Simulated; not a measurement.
**Question.** Name a neutral molecule of C, F and H with size of the dipole moment (ωB97M-V/def2-TZVPP) between 1.35 and 1.65 D and HOMO–LUMO gap (PBE0/def2-TZVPP) between 7.75 and 8.05 eV (PBE0-D4/def2-TZVP geometry).

**Answer.** `FC1=C(F)C(F)(F)C(F)C1(F)F` (1.39 D, 7.78 eV); `C/C=C\F` (1.38 D, 7.87 eV); `C=C(C)F` (1.55 D, 7.84 eV); `FC1=CCC1` (1.46 D, 7.80 eV); `F/C=C(\F)CF` (1.51 D, 7.88 eV); `FCC=C(F)F` (1.53 D, 7.97 eV). Other molecules can fit too; these were computed, each in one conformer that needn't be the lowest.

Wall times of runs on species here: PBE0-D4/def2-TZVP vibrational analysis (5 runs), 53 s to 5 min each. They ran on 2 to 4 threads of various AMD EPYC, Arm Neoverse and Intel Xeon processors (where recorded), plus one NVIDIA H100 GPU for one of the runs. Some shared hosts and GPUs; development build.
